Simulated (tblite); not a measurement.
Compound: C8H11 (doublet state).
Bonds: C1–C2, C2–C3 (double), C3–C4, C4–C5 (double), C5–C6, C6–C7, C6–C8, C2–C6. Hydrogens: H9, H10, H11 on C1; H12 on C3; H13 on C4; H14, H15, H16 on C7; H17, H18, H19 on C8.

Computed geometry: GFN2-xTB, gas phase. This method treats the open shell by occupation alone, without spin polarisation.

Q: List the bond lengths, angles and torsions at this level.

A: 
| bond | length (Å) | order |
| --- | --- | --- |
| C1–C2 | 1.485 | single |
| C2=C3 | 1.341 | double |
| C3–C4 | 1.467 | single |
| C4=C5 | 1.321 | double |
| C5–C6 | 1.493 | single |
| C6–C7, C6–C8 | 1.530 | single |
| C2–C6 | 1.529 | single |
| C1–H9, C1–H10, C1–H11 | 1.089 | single |
| C3–H12 | 1.077 | single |
| C4–H13 | 1.073 | single |
| C7–H14 and 5 like bonds | 1.088 | single |

Bonds in one row agree within 0.01 Å and their mean is given. Orders are formal, as drawn. A selection of angles:
| angle | degrees |
| --- | --- |
| C1–C2–C3 | 127.9 |
| C1–C2–C6 | 122.7 |
| C3–C2–C6 | 109.4 |
| C2–C3–C4 | 110.3 |
| C3–C4–C5 | 106.7 |
| C4–C5–C6 | 113.7 |
| C5–C6–C7 | 111.6 |
| C7–C6–C8 | 110.5 |
| C2–C6–C5 | 99.9 |
| C2–C6–C7 | 111.8 |

Dihedral angles: C1–C2–C3–C4 180° (antiperiplanar); C2–C3–C4–C5 0° (synperiplanar); C3–C4–C5–C6 0° (synperiplanar); C4–C5–C6–C7 119° (anticlinal); C1–C2–C6–C5 180° (antiperiplanar).

C4 (carbon bonded to 2 C and H) is planar (angles 129.2°, 124.0° and 106.7°, sum 360.0°, 0.00 Å off the plane of its three neighbours). C5 (carbon bonded to 2 C) is bent (angle 113.7°). C3 (carbon bonded to 2 C and H) is planar (angles 126.8°, 122.9° and 110.3°, sum 360.0°, 0.00 Å off the plane of its three neighbours). The 8 C–C bonds span 1.321 Å (C4=C5, drawn double) to 1.530 Å (C6–C8, drawn single), a spread of 0.209 Å. Of the pairs four or more bonds apart, C7···H9 is among the closest relative to their van der Waals radii: 2.95 Å, 102 % of the sum of Bondi's values. The 5-membered ring C2–C3–C4–C5–C6 has internal angles of 99.9° to 113.7° (sum 540°, against 540° for a flat polygon); it is planar, 0.00 Å rms from its mean plane, widest ring torsion 0°. C2 (carbon bonded to 3 C) is planar (angles 127.9°, 122.7° and 109.4°, sum 360.0°, 0.00 Å off the plane of its three neighbours).

Point group: Cs (tolerance 0.08 Å). Its GFN2-xTB frequencies are all real (lowest 84 cm⁻¹).

Wall time of the runs with 19 atoms in the input: GFN2-xTB geometry optimisation, 0.63 s; GFN2-xTB harmonic vibrations run, 0.73 s. They ran on one thread of Arm Neoverse V1. This isn't a like-for-like benchmark. The hosts were shared, so the times are rough.
